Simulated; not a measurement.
All-electron atom: S+ in [Ne] 3s2 3p3.

Calculated with a radial shooting solver on a logarithmic mesh with Libxc functionals: scalar-relativistic Kohn-Sham, LDA (Slater exchange, Perdew-Wang correlation), spin-polarised, spherical densities, finite nucleus; open shells are filled with parallel spins first; Fermi nuclear charge, rms radius 3.2611 fm.

Energy parts (hartree):
part                      energy
total                 -397.47207
kinetic                398.69451
electron-nucleus      -943.04381
Hartree                170.85771
exchange-correlation   -23.98048

Orbitals (lengths in bohr, moments of r in powers of bohr):
orbital,occ.,eigenvalue (hartree),<1/r>
1s up,1,-88.52782,15.61
1s down,1,-88.50918,15.62
2s up,1,-8.17331,3.054
2s down,1,-8.15244,3.055
2p up,3,-6.18184,2.956
2p down,3,-6.15592,2.957
3s up,1,-1.05471,0.8470
3s down,1,-0.94239,0.8392
3p up,3,-0.65674,0.7245
3p down,0,-0.55327,0.7029

The highest occupied level is 3p up at -17.871 eV. The electron density at the nucleus is 2933 e/bohr^3 (large components only). For comparison, the ionisation energy in NIST's Atomic Spectra Database is 23.338 eV (measured). In exact Kohn-Sham theory the highest level is minus the ionisation energy, but local and semilocal functionals leave it too shallow, through self-interaction and a potential that decays too fast; potentials with the right tail come closer.

The run behind this needed 0.13 s (wall time) on one thread (processor not recorded).
